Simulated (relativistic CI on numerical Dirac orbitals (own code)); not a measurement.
**Inner-shell lines of Rf LXXXIII**

Computed by Dirac-Coulomb-Breit CI, KLI orbitals optimised for each configuration, model QED, valence Slater integrals scaled by 0.85 (own radial code, finite nucleus).

CI space (outside the closed core 2s2 2p6 3s2 3p6): 1s²3d⁴, 1s3d⁴4p. Levels of other configurations are missing.

The table holds the strongest lines. The upper levels have an inner-shell vacancy. Auger decay, open to those above the ionisation limit, is not computed, and radiative decays to configurations outside the model are missing too. Absolute energies can be off by a few tenths of a per cent, and at this charge the scaling can make term splittings too narrow, so close lines can change order. LS names give the leading component, which can be well under half, for lower levels too. Brackets number the levels in order of energy.

| E (eV) | Upper | Lower | A (s⁻¹) | gA (s⁻¹) |
| --- | --- | --- | --- | --- |
| 156657.5 | 1s3d⁴4p ³I°7 [57] | 1s²3d⁴ ¹I6 [11] | 2.90e+15 | 4.35e+16 |
| 156675.2 | 1s3d⁴4p ³I°7 [119] | 1s²3d⁴ ³H6 [22] | 2.91e+15 | 4.36e+16 |
| 157394.5 | 1s3d⁴4p ³G°4 [152] | 1s²3d⁴ ³F3 [5] | 5.65e+15 | 5.08e+16 |
| 157406.0 | 1s3d⁴4p ⁵F°4 [214] | 1s²3d⁴ ⁵D3 [9] | 5.81e+15 | 5.23e+16 |
| 157407.2 | 1s3d⁴4p ³F°4 [274] | 1s²3d⁴ ³F4 [17] | 5.42e+15 | 4.88e+16 |
| 157408.8 | 1s3d⁴4p ¹F°3 [286] | 1s²3d⁴ ¹D2 [18] | 6.12e+15 | 4.28e+16 |
| 157408.8 | 1s3d⁴4p ³G°5 [275] | 1s²3d⁴ ³F4 [17] | 6.06e+15 | 6.66e+16 |
| 157410.1 | 1s3d⁴4p ³H°5 [248] | 1s²3d⁴ ³G4 [14] | 5.79e+15 | 6.37e+16 |
| 157410.2 | 1s3d⁴4p ³H°6 [221] | 1s²3d⁴ ³H5 [10] | 4.57e+15 | 5.94e+16 |
| 157410.3 | 1s3d⁴4p ¹I°6 [225] | 1s²3d⁴ ¹I6 [11] | 4.00e+15 | 5.21e+16 |
| 157411.5 | 1s3d⁴4p ¹K°7 [229] | 1s²3d⁴ ¹I6 [11] | 5.67e+15 | 8.50e+16 |
| 157419.0 | 1s3d⁴4p ⁵F°4 [307] | 1s²3d⁴ ⁵D3 [21] | 5.24e+15 | 4.72e+16 |
| 157420.1 | 1s3d⁴4p ⁵F°5 [304] | 1s²3d⁴ ⁵D4 [20] | 5.24e+15 | 5.76e+16 |
| 157424.0 | 1s3d⁴4p ³F°4 [343] | 1s²3d⁴ ³D3 [26] | 5.35e+15 | 4.81e+16 |
| 157425.0 | 1s3d⁴4p ³H°6 [324] | 1s²3d⁴ ³G5 [23] | 3.72e+15 | 4.84e+16 |
| 157425.8 | 1s3d⁴4p ³I°7 [322] | 1s²3d⁴ ³H6 [22] | 5.78e+15 | 8.66e+16 |
| 157426.1 | 1s3d⁴4p ¹H°5 [367] | 1s²3d⁴ ¹G4 [28] | 5.88e+15 | 6.46e+16 |
| 157435.2 | 1s3d⁴4p ³G°5 [381] | 1s²3d⁴ ³F4 [32] | 6.56e+15 | 7.22e+16 |
| 157438.8 | 1s3d⁴4p ³D°3 [391] | 1s²3d⁴ ³P2 [33] | 5.71e+15 | 4.00e+16 |
| 157438.9 | 1s3d⁴4p ³F°4 [384] | 1s²3d⁴ ³F4 [32] | 4.89e+15 | 4.40e+16 |

Time and hardware: the run behind this took 0.5 s on one thread (processor not recorded).
